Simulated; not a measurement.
Values are calculated unless marked as measured or tabulated.
Ionisation ladder of rubidium, from Rb I to Rb XIII. Each ion is in the ground configuration listed by NIST, and IE = E(next ion) - E(this ion). Code: a radial shooting solver on a logarithmic mesh with Libxc functionals. Model: Dirac Kohn-Sham, PBE, spin-unpolarised, spherical densities, point nucleus; open shells fill j = l - 1/2 first.

| species | configuration | IE, Delta-SCF (eV) | <r> HOMO (bohr) | IE, NIST (eV) | kind | error (eV) |
|---|---|---|---|---|---|---|
| Rb I | [Kr] 5s1 | 4.153 | 5.25 | 4.177 | exp. | -0.024 |
| Rb II | [Kr] | 27.289 | 1.73 | 27.290 | exp. | 0.000 |
| Rb III | [Ar] 3d10 4s2 4p5 | 39.784 | 1.65 | 39.247 | semi-emp. | +0.537 |
| Rb IV | [Ar] 3d10 4s2 4p4 | 53.121 | 1.58 | 52.2 | semi-emp. | +0.921 |
| Rb V | [Ar] 3d10 4s2 4p3 | 67.183 | 1.53 | 68.4 | theory | -1.257 |
| Rb VI | [Ar] 3d10 4s2 4p2 | 83.259 | 1.45 | 83 | theory | +0.359 |
| Rb VII | [Ar] 3d10 4s2 4p1 | 98.696 | 1.41 | 98.67 | semi-emp. | +0.026 |
| Rb VIII | [Ar] 3d10 4s2 | 134.13 | 1.28 | 132.8 | semi-emp. | +1.3 |
| Rb IX | [Ar] 3d10 4s1 | 151.73 | 1.25 | 150.63 | exp. | +1.1 |
| Rb X | [Ar] 3d10 | 276.81 | 0.513 | 277.1 | exp. | -0.3 |
| Rb XI | [Ar] 3d9 | 317.46 | 0.499 | 313 | theory | +4.4 |
| Rb XII | [Ar] 3d8 | 359.89 | 0.486 | 356 | theory | +3.9 |
| Rb XIII | [Ar] 3d7 | 404.07 | 0.474 | 400 | theory | +4.1 |

Reference values: NIST Atomic Spectra Database (exp. = measured, semi-emp. = semi-empirical, theory = theoretical value adopted there). Errors are taken from the NIST values before rounding. The ionisation energy per charge of the ion left behind rises most, in proportion, at Rb II ([Kr]), from 4.153 to 13.645 eV. Against the entries that are not theoretical the mean signed error is +0.5 % and the largest +1.8 %. Spin polarisation and multiplet splitting are left out, so open shells lie too high by an amount that depends on their filling.

Beside tabulated values, note that spin-unpolarised runs miss the spin-polarisation part of the exchange energy of open shells.

Cost: 14 timed runs behind this took 0.11 to 5.5 s of wall time each (median 0.14 s), on one thread (processor not recorded).
